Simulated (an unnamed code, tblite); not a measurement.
Cost and result up the ladder for cis-Sn(NCMe)2Cl4 (C4H6Cl4N2Sn) (17 atoms). Total charge 0; singlet. Geometry: PBE-D4/def2-SVP.

Cartesian coordinates in Å:
```
Sn 0.539 -0.561 0.972
N 0.781 -0.527 -1.493
C 1.492 -1.077 -2.239
C 2.410 -1.799 -3.097
H 3.052 -2.427 -2.444
H 3.049 -1.098 -3.668
H 1.859 -2.453 -3.801
Cl 0.008 -0.330 3.295
N -1.277 1.057 0.618
C -2.067 1.684 1.206
C -3.023 2.436 1.993
H -2.863 2.185 3.062
H -4.060 2.166 1.710
H -2.876 3.525 1.852
Cl 2.349 -2.136 0.933
Cl 1.840 1.428 0.724
Cl -1.215 -2.072 0.376
```

The unnamed code on 2 threads of AMD EPYC 7R13 on a shared host and a share (18 GiB) of an NVIDIA H100 80GB HBM3; xTB runs through tblite. Times are rough, summed over both states, and most runs start from the orbitals of an earlier one. PBE0-D4/def2-TZVP serves as the yardstick here, not as an exact answer. The other state is a triplet.

In the def2 sets Sn takes a core potential; there is no spin–orbit coupling. The xTB rows come from tblite. Single mean-field runs in def2-TZVP are fitted with def2-universal-jkfit. HOMO above LUMO, or a gap near zero within one spin, warns that the state may not be the lowest or that an electron is smeared out.

xTB has no spin-polarisation term.

| level | functions | wall time | vertical triplet (eV) | difference from PBE0-D4/def2-TZVP (eV) | remarks |
| --- | --- | --- | --- | --- | --- |
| GFN1-xTB | 81 | – | 2.37 | -1.49 | – |
| GFN2-xTB | 75 | – | 1.80 | -2.06 | – |
| PBE-D4/def2-TZVP | 420 | 19 s | 3.15 | -0.71 | gap within one spin near zero (triplet) |
| r2SCAN-D4/def2-TZVP | 420 | 22 s | 3.47 | -0.39 | gap within one spin near zero (triplet) |
| PBE0-D4/def2-TZVP (with forces) | 420 | 22 s | 3.86 | 0.00 | – |
